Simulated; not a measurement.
The gradient vanishes at this geometry of C2H5O2 (charge +1).

```xyz
9

C      1.0348    -0.0674     0.0876
O     -0.1406     0.2307     0.4576
C     -1.3069    -0.0590    -0.4163
O      2.0501     0.1762     0.8303
H      1.2537    -0.5454    -0.8770
H     -0.9673    -0.5284    -1.3467
H     -1.7849     0.9091    -0.5933
H     -1.9514    -0.7220     0.1689
H      1.8126     0.6061     1.6890
```
Charge +1, spin multiplicity 1.

### Question
Minimum or saddle, according to PBE-D3(BJ)/def2-TZVP, restricted?

### Answer
Minimum. Vibrational wavenumbers (cm⁻¹): 117, 217, 308, 559, 724, 874 (the lowest ones). The finite-difference Hessian keeps the D3 coordination weights fixed. Another start of this set ends 79.6 kJ/mol lower at this level ([H]/[O+]=C(\C)O; C1).
